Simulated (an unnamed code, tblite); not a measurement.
Cost and result up the ladder for GaMe2(AsH2) (C2H8AsGa) (12 atoms). The state is a singlet with charge 0. Geometry: PBE-D4/def2-SVP.

```xyz
12

Ga    0.021   -0.115    0.124
C     1.066   -0.491   -1.523
H     1.713   -1.380   -1.366
H     1.704    0.363   -1.825
H     0.381   -0.736   -2.360
C     0.175    1.620    1.080
H    -0.503    1.699    1.951
H    -0.039    2.455    0.381
H     1.221    1.753    1.431
As   -1.347   -1.908    1.088
H    -2.519   -0.936    1.317
H    -1.872   -2.323   -0.299
```

The unnamed code on 2 threads of AMD EPYC 7R13 on a shared host; xTB runs through tblite on one thread. Times are rough, summed over both states, and most runs start from the orbitals of an earlier one. PBE0-D4/def2-TZVP serves as the yardstick here, not as an exact answer. The other state is a doublet.

The xTB rows come from tblite.

Raw xTB energies of ions are shifted by several eV.

| level | functions | wall time |
| --- | --- | --- |
| GFN2-xTB | 34 | – |
| GFN1-xTB | 42 | – |
| PBE-D4/def2-TZVP | 206 | 8.1 s |
| HF/def2-TZVP (with forces) | 206 | 14 s |
| PBE0-D4/def2-TZVP | 206 | 16 s |

Problem. Estimate what each level gives for the vertical IE (eV).

Solution. 
```json
{"level": "GFN2-xTB", "vertical IE (eV)": "12.30", "difference from PBE0-D4/def2-TZVP (eV)": "3.69"}
{"level": "GFN1-xTB", "vertical IE (eV)": "12.94", "difference from PBE0-D4/def2-TZVP (eV)": "4.33"}
{"level": "PBE-D4/def2-TZVP", "vertical IE (eV)": "8.47", "difference from PBE0-D4/def2-TZVP (eV)": "-0.14"}
{"level": "HF/def2-TZVP (with forces)", "vertical IE (eV)": "7.81", "difference from PBE0-D4/def2-TZVP (eV)": "-0.80"}
{"level": "PBE0-D4/def2-TZVP", "vertical IE (eV)": "8.61", "difference from PBE0-D4/def2-TZVP (eV)": "0.00"}
```
